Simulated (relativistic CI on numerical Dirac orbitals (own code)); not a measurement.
# Level scheme of Sg⁹⁸⁺

Method of calculation: Dirac-Coulomb-Breit CI, KLI orbitals optimised for each configuration, model QED (radiative potential, 1s self-energy scaled to tabulated hydrogen-like ionisation energies), unscaled Slater integrals (own radial code, finite nucleus).

CI space (outside the closed core 1s2): 2s²2p⁴, 2s2p⁵, 2p⁶, 2s²2p³3s, 2s²2p³3p, 2s²2p³3d, 2p⁵3s, 2p⁵3p, 2s2p⁴3s, 2p⁵3d, 2s2p⁴3p, 2s²2p³4s, 2s²2p³4p, 2s2p⁴3d, 2s²2p³4d, 2s²2p²3s². Levels of other configurations are missing.

The lowest level is 2s²2p⁴ ³P2, with 67 % of that term; Hund's rules for 2s²2p⁴ give ³P with J = 2, in agreement.

```csv
No.,Configuration,Term,J,E (Ry),%,Landé g
1,2s²2p⁴,³P,2,0.00,67,1.259
2,2s²2p⁴,¹S,0,7.95,66,
3,2s²2p⁴,³P,1,601.83,100,1.435
4,2s²2p⁴,¹D,2,602.74,67,1.077
5,2s2p⁵,³P°,2,655.28,100,1.414
6,2s2p⁵,¹P°,1,666.26,66,1.106
7,2s²2p⁴,³P,0,1211.87,66,
8,2s2p⁵,³P°,0,1260.26,100,
9,2p³(2P°)3s,³P°,2,1260.47,50,1.434
10,2p³(2P°)3s,¹P°,1,1261.62,33,1.086
11,2s2p⁵,³P°,1,1263.42,66,1.209
12,2p³(2P°)3p,³D,2,1276.58,26,1.101
13,2p³(2P°)3p,³P,1,1276.72,33,1.418
14,2p⁶,¹S,0,1326.56,100,
15,2p³(2P°)3p,³D,3,1450.72,52,1.281
16,2p³(4S°)3p,³P,1,1450.89,34,1.284
17,2p³(2P°)3p,³P,2,1454.50,46,1.279
18,2p³(2D°)3p,³P,0,1457.94,68,
19,2p³(2P°)3d,³D°,2,1464.32,33,1.007
20,2p³(2P°)3d,³F°,3,1465.04,27,1.019
21,2p³(2P°)3d,³D°,1,1465.71,37,1.020
22,2p³(2P°)3d,³P°,0,1466.76,66,
23,2p³(2P°)3d,³F°,4,1499.98,52,1.204
24,2p³(4S°)3d,³D°,2,1501.40,34,1.184
25,2p³(2P°)3d,³D°,3,1502.92,49,1.190
26,2p³(2P°)3d,¹P°,1,1504.76,31,1.096
27,2p³(4S°)3s,⁵S°,2,1861.69,54,1.542
28,2p³(2D°)3s,³D°,3,1862.86,100,1.254
29,2p³(4S°)3s,³S°,1,1863.17,56,1.260
30,2p³(2D°)3s,¹D°,2,1864.20,68,0.969
31,2p³(2P°)3s,³P°,0,1870.86,100,
32,2p³(2P°)3s,³P°,1,1871.00,67,1.249
33,2p³(4S°)3p,⁵P,1,1877.00,46,1.595
34,2p³(2D°)3p,³F,2,1877.33,33,1.148
35,2p³(2D°)3p,³F,3,1877.94,44,1.032
36,2p³(2D°)3p,³P,2,1885.38,48,1.255
37,2p³(2P°)3p,³D,1,1885.57,74,0.582
38,2p³(2P°)4s,³P°,2,1886.16,50,1.439
39,2p³(2P°)4s,¹P°,1,1886.54,33,1.081
40,2p³(2P°)4p,³D,2,1892.62,26,1.106
41,2p³(2P°)4p,³P,1,1892.68,33,1.412
42,2p³(2P°)3p,³P,0,1893.34,66,
43,2s2p⁴(3P)<4P>3s,⁵P,3,1908.07,68,1.479
44,2s2p⁴(3P)<4P>3s,³P,2,1912.36,57,1.312
45,2s2p⁴(1S)<2S>3s,³S,1,1922.29,66,1.920
46,2s2p⁴(3P)<2P>3s,¹P,1,1923.39,37,0.929
47,2s2p⁴(3P)<4P>3p,³D°,3,1924.75,41,1.258
48,2s2p⁴(3P)<2P>3s,³P,2,1924.78,59,1.315
49,2s2p⁴(3P)<4P>3p,⁵P°,2,1925.19,28,1.515
50,2s2p⁴(1S)<2S>3s,¹S,0,1927.94,66,
51,2s2p⁴(1S)<2S>3p,³P°,1,1938.46,50,1.254
52,2s2p⁴(3P)<2P>3p,³D°,2,1938.81,31,1.002
53,2s2p⁴(3P)<2P>3p,³P°,1,1938.81,33,1.262
54,2s2p⁴(1S)<2S>3p,³P°,0,1938.90,77,
55,2p³(2P°)4p,³D,3,1964.15,52,1.288
56,2p³(4S°)4p,³P,1,1964.28,34,1.290
57,2p³(2P°)4p,³P,2,1965.50,46,1.286
58,2p³(2D°)4p,³P,0,1966.84,67,
59,2p³(2P°)4d,³D°,2,1969.27,33,1.016
60,2p³(2P°)4d,³F°,3,1969.51,27,1.025
61,2p³(2P°)4d,³D°,1,1969.76,37,1.026
62,2p³(2P°)4d,³P°,0,1970.16,66,
63,2p³(2P°)4d,³F°,4,1984.60,52,1.212
64,2p³(4S°)4d,³D°,2,1985.10,34,1.194
65,2p³(2P°)4d,³D°,3,1985.64,49,1.201
66,2p³(2P°)4d,¹P°,1,1986.36,31,1.120
67,2p³(4S°)3p,⁵P,3,2052.20,55,1.342
68,2p³(4S°)3p,³P,0,2052.34,100,
69,2p³(4S°)3p,³P,2,2052.47,40,1.393
70,2p³(2D°)3p,³F,4,2053.19,100,1.184
```

Energies count from the lowest computed level; ° marks odd parity. Percentages are summed over parent terms; the parents shown are those of the largest component, closed shells are left out there, and <> holds an intermediate term.

The mean weight of the leading LS term, summed over parents, in these 70 levels is 54 %, and that of the leading jj configuration (from the same eigenvectors) 100 %, so jj coupling describes them better and the LS labels are nominal.

At this charge energies of transitions that change n are usually good to better than 1 %, and those within a shell (Δn = 0) to a few per cent.

LS names give the leading component of a level, which can be under half, so a name can repeat, a term be missing and a line seem to break the LS rules.

The run behind this needed 1.4 s (wall time) on one thread (processor not recorded).
